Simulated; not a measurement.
# Nudged elastic band run: BClFH₃O

Input:

```yaml
crystal:
  periodic: [false, false, false]
  atoms:
    - { symbol: B, position_ang: [0.023413, 0.054325, 0.153236] }
    - { symbol: F, position_ang: [-0.121256, -0.693691, 1.279498] }
    - { symbol: Cl, position_ang: [1.619885, -0.214547, -0.717704] }
    - { symbol: H, position_ang: [-0.940815, 0.178017, -0.560614] }
    - { symbol: O, position_ang: [0.294532, 1.586053, 0.812179] }
    - { symbol: H, position_ang: [1.244537, 1.732724, 0.656738] }
    - { symbol: H, position_ang: [0.176904, 1.483319, 1.770468] }
basis:
  gaussian: { orbitals: def2-SVP }
hamiltonian:
  xc: pbe0
neb:
  order_check: false
  images: 9
  f_tol: 0.05
  max_iterations: 60
  final_atoms:
    - { symbol: B, position_ang: [0.49400347, 0.29604254, -0.3730763] }
    - { symbol: F, position_ang: [-1.12375187, 0.41665938, 2.51124214] }
    - { symbol: Cl, position_ang: [1.57103175, 0.40564272, -1.7574674] }
    - { symbol: H, position_ang: [-0.44602851, -0.44622611, -0.38341771] }
    - { symbol: O, position_ang: [0.72256753, 1.05676539, 0.72009633] }
    - { symbol: H, position_ang: [1.49672197, 1.63129895, 0.66046565] }
    - { symbol: H, position_ang: [-0.41734433, 0.76601714, 2.0159583] }
  initial_path:
    images:
      - { positions_ang: [[0.023413, 0.054325, 0.153236], [-0.121256, -0.693691, 1.279498], [1.619885, -0.214547, -0.717704], [-0.940815, 0.178017, -0.560614], [0.294532, 1.586053, 0.812179], [1.244537, 1.732724, 0.656738], [0.176904, 1.483319, 1.770468]] }
      - { positions_ang: [[0.0167178, 0.04499125, 0.12212352], [-0.10426555, -0.55166775, 1.35708728], [1.61879011, -0.18082553, -0.75549195], [-0.95877454, 0.14955271, -0.57120989], [0.31440508, 1.5848451, 0.75675089], [1.22331294, 1.69077087, 0.76841641], [0.18701417, 1.38853335, 1.71612474]] }
      - { positions_ang: [[0.01002259, 0.0356575, 0.09101103], [-0.0872751, -0.4096445, 1.43467655], [1.61769521, -0.14710406, -0.79327989], [-0.97673408, 0.12108841, -0.58180578], [0.33427816, 1.5836372, 0.70132279], [1.20208889, 1.64881775, 0.88009482], [0.19712434, 1.29374769, 1.66178148]] }
      - { positions_ang: [[0.00332739, 0.02632375, 0.05989855], [-0.07028465, -0.26762125, 1.51226583], [1.61660032, -0.11338258, -0.83106784], [-0.99469363, 0.09262412, -0.59240167], [0.35415124, 1.58242931, 0.64589468], [1.18086483, 1.60686462, 0.99177323], [0.20723451, 1.19896204, 1.60743823]] }
      - { positions_ang: [[-0.00336782, 0.01699, 0.02878606], [-0.0532942, -0.125598, 1.5898551], [1.61550542, -0.07966111, -0.86885579], [-1.01265317, 0.06415983, -0.60299756], [0.37402432, 1.58122141, 0.59046658], [1.15964077, 1.5649115, 1.10345164], [0.21734468, 1.10417638, 1.55309497]] }
      - { positions_ang: [[-0.01006302, 0.00765625, -0.00232642], [-0.03630376, 0.01642525, 1.66744438], [1.61441053, -0.04593964, -0.90664373], [-1.03061271, 0.03569553, -0.61359346], [0.3938974, 1.58001351, 0.53503847], [1.13841671, 1.52295837, 1.21513005], [0.22745485, 1.00939073, 1.49875171]] }
      - { positions_ang: [[0.09075027, 0.06533351, -0.0764764], [-0.25379338, 0.09647207, 1.83620393], [1.60573477, 0.04437683, -1.07680847], [-0.91369587, -0.06068879, -0.56755831], [0.45963142, 1.47536389, 0.57205005], [1.21007777, 1.54462649, 1.10419717], [0.09849501, 0.96071601, 1.60219303]] }
      - { positions_ang: [[0.19156357, 0.12301076, -0.15062637], [-0.471283, 0.1765189, 2.00496348], [1.59705902, 0.1346933, -1.2469732], [-0.79677903, -0.15707312, -0.52152316], [0.52536545, 1.37071426, 0.60906162], [1.28173882, 1.5662946, 0.99326429], [-0.03046482, 0.91204129, 1.70563435]] }
      - { positions_ang: [[0.29237687, 0.18068802, -0.22477635], [-0.68877262, 0.25656573, 2.17372304], [1.58838326, 0.22500977, -1.41713794], [-0.67986219, -0.25345745, -0.47548801], [0.59109948, 1.26606464, 0.64607319], [1.35339987, 1.58796272, 0.88233141], [-0.15942466, 0.86336657, 1.80907566]] }
      - { positions_ang: [[0.39319017, 0.23836528, -0.29892632], [-0.90626225, 0.33661255, 2.34248259], [1.5797075, 0.31532624, -1.58730267], [-0.56294535, -0.34984178, -0.42945286], [0.6568335, 1.16141501, 0.68308476], [1.42506092, 1.60963083, 0.77139853], [-0.2883845, 0.81469186, 1.91251698]] }
      - { positions_ang: [[0.49400347, 0.29604254, -0.3730763], [-1.12375187, 0.41665938, 2.51124214], [1.57103175, 0.40564272, -1.7574674], [-0.44602851, -0.44622611, -0.38341771], [0.72256753, 1.05676539, 0.72009633], [1.49672197, 1.63129895, 0.66046565], [-0.41734433, 0.76601714, 2.0159583]] }
```

Launched with:

```bash
$ dft run input.yaml --threads 1 --pin off --max-ram 2048MiB --backend cpu --events-out ev --progress --plain --runs-dir out
```

Output, in part (warnings, iteration lines, the closing report on the highest movable image, with atoms numbered from 0):

```
NEB end point (image 0): max|allowed force component| = 1.451e-2 eV/Å (the criterion of neb.relax_end_points is 1.000e-2)
NEB end point (image 10): max|allowed force component| = 6.048e-3 eV/Å (the criterion of neb.relax_end_points is 1.000e-2)
NEB iter   1: max|band force component| = 8.516e0 eV/Å  barrier→ = 4.3042 eV  barrier← = 3.8994 eV  Δτ_max = 0.2000 Å  (283 SCF iters)
NEB iter   2: max|band force component| = 2.853e0 eV/Å  barrier→ = 1.8663 eV  barrier← = 1.4615 eV  Δτ_max = 0.2000 Å  (276 SCF iters)
NEB iter   3: max|band force component| = 2.041e0 eV/Å  barrier→ = 1.4225 eV  barrier← = 1.0176 eV  Δτ_max = 0.1999 Å  (259 SCF iters)
NEB iter   4: max|band force component| = 3.588e0 eV/Å  barrier→ = 1.4320 eV  barrier← = 1.0272 eV  Δτ_max = 0.1015 Å  (270 SCF iters)
NEB iter   5: max|band force component| = 1.808e0 eV/Å  barrier→ = 1.2719 eV  barrier← = 0.8671 eV  Δτ_max = 0.1005 Å  (261 SCF iters)
NEB iter   6: max|band force component| = 1.833e0 eV/Å  barrier→ = 1.1008 eV  barrier← = 0.6960 eV  Δτ_max = 0.0502 Å  (263 SCF iters)
NEB iter   7: max|band force component| = 9.073e-1 eV/Å  barrier→ = 1.0405 eV  barrier← = 0.6357 eV  Δτ_max = 0.1003 Å  (268 SCF iters)
NEB iter   8: max|band force component| = 9.132e-1 eV/Å  barrier→ = 1.0013 eV  barrier← = 0.5965 eV  Δτ_max = 0.0499 Å  (255 SCF iters)
NEB iter   9: max|band force component| = 6.862e-1 eV/Å  barrier→ = 0.9647 eV  barrier← = 0.5599 eV  Δτ_max = 0.0501 Å  (254 SCF iters)
NEB iter  10: max|band force component| = 5.680e-1 eV/Å  barrier→ = 0.8963 eV  barrier← = 0.4915 eV  Δτ_max = 0.0498 Å  (246 SCF iters)
NEB iter  11: max|band force component| = 6.970e-1 eV/Å  barrier→ = 0.8303 eV  barrier← = 0.4255 eV  CI = image 3  Δτ_max = 0.0504 Å  (262 SCF iters)
NEB iter  12: max|band force component| = 5.828e-1 eV/Å  barrier→ = 0.8978 eV  barrier← = 0.4930 eV  CI = image 3  Δτ_max = 0.0834 Å  (256 SCF iters)
NEB iter  13: max|band force component| = 4.664e-1 eV/Å  barrier→ = 0.9722 eV  barrier← = 0.5674 eV  CI = image 3  Δτ_max = 0.0284 Å  (266 SCF iters)
NEB iter  14: max|band force component| = 1.666e-1 eV/Å  barrier→ = 0.9618 eV  barrier← = 0.5570 eV  CI = image 3  Δτ_max = 0.0132 Å  (243 SCF iters)
NEB iter  15: max|band force component| = 9.224e-2 eV/Å  barrier→ = 0.9601 eV  barrier← = 0.5553 eV  CI = image 3  Δτ_max = 0.0119 Å  (221 SCF iters)
NEB iter  16: max|band force component| = 5.766e-2 eV/Å  barrier→ = 0.9591 eV  barrier← = 0.5543 eV  CI = image 3  Δτ_max = 0.0204 Å  (201 SCF iters)
NEB iter  17: max|band force component| = 2.712e-2 eV/Å  barrier→ = 0.9581 eV  barrier← = 0.5533 eV  CI = image 3  Δτ_max = 0.0000 Å  (442 SCF iters)
Total energy: -17995.67309368 eV, -661.3287882874 hartree
Atom 0 at     0.102978     0.330437     0.034653 Å, force     0.012431    -0.036302    -0.005037 eV/Å
Atom 1 at    -0.126236    -0.329927     1.532804 Å, force     0.002021    -0.004370    -0.001265 eV/Å
Atom 2 at     1.595100    -0.342144    -0.689195 Å, force    -0.007136     0.001745     0.001618 eV/Å
Atom 3 at    -0.932068     0.211819    -0.558877 Å, force    -0.006955     0.004764     0.003219 eV/Å
Atom 4 at     0.314348     1.617390     0.738410 Å, force    -0.009049     0.022827     0.013717 eV/Å
Atom 5 at     1.236568     1.899871     0.669394 Å, force     0.006603     0.000282     0.010016 eV/Å
Atom 6 at     0.106509     0.738754     1.666612 Å, force     0.002086     0.011053    -0.022268 eV/Å
Dipole moment:     0.171665     0.398711     0.285712 e Å
```

The run converged. A vibrational analysis at the climbing image gives one clearly imaginary mode, 899i cm⁻¹: a first-order saddle point. The orbitals stay closed-shell, which can raise the energy where a bond breaks towards radicals; this wasn't checked here.

Final band (atoms are numbered from 1 in the order of the input):

| image | path coordinate (Å) | energy (kcal/mol) | B1–F2 (Å) | O5–H7 (Å) | F2–H7 (Å) |
| --- | --- | --- | --- | --- | --- |
| 0 | 0.00 | 0.0 | 1.36 | 0.97 | 2.25 |
| 1 | 0.34 | 1.8 | 1.38 | 0.98 | 1.88 |
| 2 | 0.68 | 11.1 | 1.47 | 1.04 | 1.46 |
| 3 | 1.02 | 22.1 | 1.65 | 1.29 | 1.10 |
| 4 | 1.47 | 14.6 | 2.10 | 1.68 | 0.95 |
| 5 | 1.92 | 10.5 | 2.57 | 1.87 | 0.93 |
| 6 | 2.37 | 9.7 | 2.88 | 1.85 | 0.93 |
| 7 | 2.82 | 9.7 | 3.07 | 1.80 | 0.93 |
| 8 | 3.27 | 9.6 | 3.20 | 1.77 | 0.93 |
| 9 | 3.72 | 9.4 | 3.28 | 1.75 | 0.93 |
| 10 | 4.16 | 9.3 | 3.31 | 1.75 | 0.93 |

Time of the run: 6.6 min on 1 thread of Intel(R) Xeon(R) Platinum 8259CL CPU @ 2.50GHz (Skylake/Cascade Lake), on a shared host, peak memory 0.19 GiB.
